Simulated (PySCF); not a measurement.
Species: (Me2Al-mu-Ph)2, C16H22Al2.
Bonds: Al1–C2, Al1–C3, Al1–C4, Al1–C13, C4–C5, C4–C9, C4–Al10, C5–C6, C6–C7, C7–C8, C8–C9, Al10–C11, Al10–C12, Al10–C13, C13–C14, C13–C18, C14–C15, C15–C16, C16–C17, C17–C18. Hydrogens: H19, H20, H21 on C2; H22, H23, H24 on C3; H25 on C5; H26 on C6; H27 on C7; H28 on C8; H29 on C9; H30, H31, H32 on C11; H33, H34, H35 on C12; H36 on C14; H37 on C15; H38 on C16; H39 on C17; H40 on C18.

Method: PBE0-D3(BJ)/def2-SVP geometry optimisation, gas phase in PySCF; density fitting, grid level 1; the optimiser is geomeTRIC in internal coordinates, started from a GFN2-xTB structure with every atom displaced at random (about 0.03 Å).

The end geometry, which sets the zero of energy:
```
atom  x, y, z in Å
Al1     0.5773    1.0632   -0.5841
C2      1.9473    0.8099   -1.9710
C3     -0.0096    2.8449    0.0056
C4     -1.1730   -0.0203   -1.1990
C5     -2.3648    0.7386   -1.1567
C6     -3.3105    0.6859   -2.1774
C7     -3.0898   -0.1353   -3.2823
C8     -1.9258   -0.9002   -3.3626
C9     -0.9879   -0.8397   -2.3362
Al10   -0.6642   -0.9518    0.6658
C11    -1.9869   -0.3657    1.9974
C12    -0.2996   -2.8474    0.2961
C13     1.2057   -0.0206    1.1599
C14     2.3428   -0.8378    0.9643
C15     3.3758   -0.9000    1.8946
C16     3.3027   -0.1388    3.0616
C17     2.1986    0.6807    3.2923
C18     1.1712    0.7352    2.3538
H19     2.9013    1.2735   -1.6677
H20     2.1570   -0.2490   -2.1945
H21     1.6351    1.2854   -2.9163
H22    -0.4244    3.4207   -0.8391
H23    -0.7856    2.8131    0.7886
H24     0.8378    3.4227    0.4119
H25    -2.5556    1.3875   -0.2977
H26    -4.2216    1.2855   -2.1121
H27    -3.8295   -0.1804   -4.0860
H28    -1.7516   -1.5450   -4.2273
H29    -0.0831   -1.4486   -2.4184
H30    -1.7366   -0.7575    2.9979
H31    -2.9929   -0.7395    1.7418
H32    -2.0610    0.7309    2.0873
H33     0.0282   -3.3689    1.2113
H34    -1.2079   -3.3569   -0.0676
H35     0.4848   -3.0007   -0.4633
H36     2.4197   -1.4432    0.0567
H37     4.2403   -1.5429    1.7123
H38     4.1115   -0.1854    3.7955
H39     2.1390    1.2778    4.2054
H40     0.3134    1.3833    2.5523
```

**Question.** These geometries come from the run, each turned onto the end geometry. Order them by energy, lowest first.
A.
```
atom  x, y, z in Å
Al1     0.5419    1.1784   -0.4948
C2      1.9246    1.2510   -1.8940
C3     -0.2240    2.8279    0.1454
C4     -1.0775   -0.0185   -1.2296
C5     -2.3136    0.6370   -1.2992
C6     -3.2794    0.5068   -2.2899
C7     -2.7761   -0.3998   -3.2353
C8     -1.6051   -1.1430   -3.3331
C9     -0.7099   -0.9180   -2.2863
Al10   -0.7616   -0.8179    0.7503
C11    -2.0616   -0.0727    1.9985
C12    -0.5503   -2.7541    0.5633
C13     1.1776    0.0238    1.1599
C14     2.2215   -0.8750    0.8273
C15     3.3445   -1.1501    1.5763
C16     3.4021   -0.4772    2.7756
C17     2.3826    0.4186    3.1291
C18     1.2568    0.7237    2.3656
H19     2.7919    1.8463   -1.5592
H20     2.3156    0.2406   -2.2153
H21     1.5175    1.7443   -2.7753
H22    -0.6254    3.4155   -0.7317
H23    -1.0481    2.7255    0.9252
H24     0.5767    3.4272    0.5815
H25    -2.5556    1.3290   -0.4880
H26    -4.2410    1.0163   -2.3328
H27    -3.4475   -0.5419   -4.0931
H28    -1.3625   -1.8307   -4.1829
H29     0.2432   -1.4424   -2.2773
H30    -1.8209   -0.4180    3.0567
H31    -3.0770   -0.4386    1.7507
H32    -2.0922    1.0457    1.9934
H33    -0.1664   -3.2031    1.5073
H34    -1.5340   -3.2070    0.3631
H35     0.1259   -3.0611   -0.2465
H36     2.1222   -1.4153   -0.1211
H37     4.1186   -1.8978    1.2439
H38     4.2434   -0.6167    3.4412
H39     2.4783    0.9561    4.1130
H40     0.4722    1.4483    2.7109
```
B.
```
atom  x, y, z in Å
Al1     0.5143    1.1523   -0.5162
C2      1.8965    1.1091   -1.9127
C3     -0.1773    2.8570    0.1800
C4     -1.1414   -0.0211   -1.2071
C5     -2.3716    0.6695   -1.2784
C6     -3.2402    0.5176   -2.3577
C7     -2.9000   -0.3376   -3.4044
C8     -1.6931   -1.0385   -3.3718
C9     -0.8342   -0.8785   -2.2898
Al10   -0.7333   -0.8600    0.7254
C11    -2.0154   -0.1256    2.0231
C12    -0.5130   -2.8016    0.5128
C13     1.2065   -0.0328    1.1316
C14     2.2782   -0.9030    0.8251
C15     3.3670   -1.0634    1.6756
C16     3.4147   -0.3475    2.8728
C17     2.3790    0.5210    3.2142
C18     1.2938    0.6715    2.3532
H19     2.7945    1.6620   -1.5886
H20     2.2213    0.0929   -2.1884
H21     1.5266    1.5936   -2.8324
H22    -0.6178    3.4550   -0.6363
H23    -0.9548    2.7410    0.9524
H24     0.6340    3.4605    0.6210
H25    -2.6533    1.3446   -0.4652
H26    -4.1844    1.0668   -2.3825
H27    -3.5782   -0.4598   -4.2531
H28    -1.4252   -1.7084   -4.1925
H29     0.1077   -1.4351   -2.2842
H30    -1.7689   -0.4709    3.0418
H31    -3.0362   -0.4809    1.8013
H32    -2.0518    0.9753    2.0524
H33    -0.1220   -3.2487    1.4426
H34    -1.4826   -3.2820    0.2981
H35     0.1764   -3.0836   -0.2992
H36     2.2581   -1.4723   -0.1091
H37     4.1788   -1.7443    1.4089
H38     4.2681   -0.4683    3.5451
H39     2.4180    1.0808    4.1518
H40     0.4885    1.3564    2.6336
```
C.
```
atom  x, y, z in Å
Al1     0.5462    1.1140   -0.4691
C2      1.8821    1.1939   -1.8915
C3     -0.2742    2.9117    0.1964
C4     -1.0634   -0.0128   -1.2175
C5     -2.4132    0.6078   -1.3693
C6     -3.2341    0.4630   -2.4443
C7     -2.7978   -0.3989   -3.4633
C8     -1.5629   -1.0339   -3.3942
C9     -0.8075   -0.8504   -2.2175
Al10   -0.7785   -0.8466    0.7966
C11    -2.0894   -0.1135    2.1187
C12    -0.5791   -2.8111    0.5830
C13     1.1256   -0.0086    1.1284
C14     2.1981   -0.9151    0.8237
C15     3.3486   -1.1461    1.5973
C16     3.4815   -0.3813    2.8172
C17     2.4909    0.4891    3.1770
C18     1.3473    0.6556    2.3961
H19     2.7515    1.7737   -1.5378
H20     2.2269    0.2634   -2.1954
H21     1.4858    1.7104   -2.8187
H22    -0.5811    3.4644   -0.6308
H23    -0.9832    2.9195    0.9135
H24     0.5862    3.5148    0.6443
H25    -2.6772    1.2513   -0.5298
H26    -4.2032    1.0054   -2.5014
H27    -3.4741   -0.5888   -4.2777
H28    -1.2767   -1.6862   -4.1465
H29     0.1614   -1.4001   -2.2460
H30    -1.8438   -0.4410    3.0496
H31    -3.0913   -0.4769    1.8811
H32    -2.1236    0.9466    2.1379
H33    -0.2250   -3.2316    1.5123
H34    -1.5751   -3.2702    0.3958
H35     0.0437   -3.1553   -0.2626
H36     2.1646   -1.4734   -0.1128
H37     4.1454   -1.7258    1.3415
H38     4.3983   -0.6290    3.4072
H39     2.5612    1.0134    4.0467
H40     0.6365    1.3616    2.6548
```
D.
```
atom  x, y, z in Å
Al1     0.5315    1.0975   -0.5437
C2      1.9149    0.9795   -1.9340
C3     -0.1147    2.8353    0.1108
C4     -1.1659   -0.0477   -1.1946
C5     -2.3654    0.6990   -1.2225
C6     -3.2583    0.6231   -2.2890
C7     -2.9727   -0.2102   -3.3698
C8     -1.7983   -0.9638   -3.3796
C9     -0.9130   -0.8798   -2.3094
Al10   -0.7024   -0.9248    0.7047
C11    -2.0078   -0.2510    2.0127
C12    -0.4255   -2.8514    0.4340
C13     1.1994   -0.0397    1.1484
C14     2.3086   -0.8774    0.8877
C15     3.3845   -0.9714    1.7648
C16     3.3837   -0.2224    2.9423
C17     2.3084    0.6146    3.2370
C18     1.2366    0.7007    2.3514
H19     2.8312    1.5000   -1.6071
H20     2.2021   -0.0547   -2.1848
H21     1.5765    1.4600   -2.8674
H22    -0.5400    3.4292   -0.7161
H23    -0.8858    2.7672    0.8956
H24     0.7250    3.4173    0.5281
H25    -2.6041    1.3572   -0.3826
H26    -4.1777    1.2133   -2.2785
H27    -3.6692   -0.2734   -4.2100
H28    -1.5738   -1.6174   -4.2261
H29     0.0016   -1.4794   -2.3381
H30    -1.7681   -0.6099    3.0282
H31    -3.0215   -0.6134    1.7708
H32    -2.0583    0.8494    2.0598
H33    -0.0730   -3.3224    1.3675
H34    -1.3758   -3.3398    0.1587
H35     0.3070   -3.0978   -0.3515
H36     2.3281   -1.4740   -0.0292
H37     4.2259   -1.6289    1.5331
H38     4.2271   -0.2920    3.6342
H39     2.3061    1.2013    4.1589
H40     0.4009    1.3616    2.5984
```
E.
```
atom  x, y, z in Å
Al1     0.5298    1.1639   -0.5046
C2      1.9005    1.1764   -1.9117
C3     -0.1913    2.8585    0.1901
C4     -1.1159   -0.0108   -1.2161
C5     -2.3579    0.6577   -1.2906
C6     -3.2288    0.4679   -2.3622
C7     -2.8818   -0.3975   -3.3983
C8     -1.6616   -1.0745   -3.3621
C9     -0.8023   -0.8812   -2.2860
Al10   -0.7467   -0.8362    0.7346
C11    -2.0273   -0.0880    2.0241
C12    -0.5469   -2.7804    0.5265
C13     1.2047   -0.0220    1.1351
C14     2.2579   -0.9102    0.8132
C15     3.3508   -1.1006    1.6522
C16     3.4193   -0.3964    2.8551
C17     2.4024    0.4885    3.2119
C18     1.3136    0.6695    2.3618
H19     2.7894    1.7436   -1.5875
H20     2.2458    0.1755   -2.2171
H21     1.5034    1.6740   -2.8130
H22    -0.6195    3.4519   -0.6362
H23    -0.9762    2.7497    0.9551
H24     0.6152    3.4678    0.6337
H25    -2.6460    1.3449   -0.4896
H26    -4.1833    0.9988   -2.3904
H27    -3.5647   -0.5474   -4.2387
H28    -1.3852   -1.7531   -4.1726
H29     0.1487   -1.4221   -2.2763
H30    -1.7848   -0.4309    3.0445
H31    -3.0494   -0.4386    1.8009
H32    -2.0555    1.0129    2.0476
H33    -0.1544   -3.2322    1.4533
H34    -1.5278   -3.2443    0.3256
H35     0.1266   -3.0763   -0.2935
H36     2.2197   -1.4698   -0.1264
H37     4.1484   -1.7930    1.3721
H38     4.2745   -0.5394    3.5208
H39     2.4598    1.0380    4.1545
H40     0.5241    1.3685    2.6531
```

**Answer.** D (0.002 eV), B (0.011 eV), E (0.019 eV), A (0.989 eV), C (1.880 eV).

In the order of the answer:

| step | E above end (eV) | largest force (eV/Å) | rms force component (eV/Å) | rms distance from end (Å) | rms bond change (Å) | bond most changed (Å) |
| --- | --- | --- | --- | --- | --- | --- |
| 15 | 0.002 | 0.04 | 0.009 | 0.159 | 0.001 | C4–Al10 -0.003 |
| 10 | 0.011 | 0.05 | 0.010 | 0.284 | 0.001 | Al1–C4 -0.005 |
| 7 | 0.019 | 0.12 | 0.024 | 0.327 | 0.003 | Al1–C13 -0.014 |
| 2 | 0.989 | 4.14 | 0.727 | 0.374 | 0.018 | Al1–C3 -0.038 |
| 0 | 1.880 | 5.57 | 1.533 | 0.383 | 0.050 | Al1–C3 +0.119 |

The cost below is that of the whole optimisation. The run took 23 min wall, 51 min CPU on 2 threads, Intel Xeon 6975P-C (x86_64), shared host, and the process peaked at 4.1 GiB of memory.
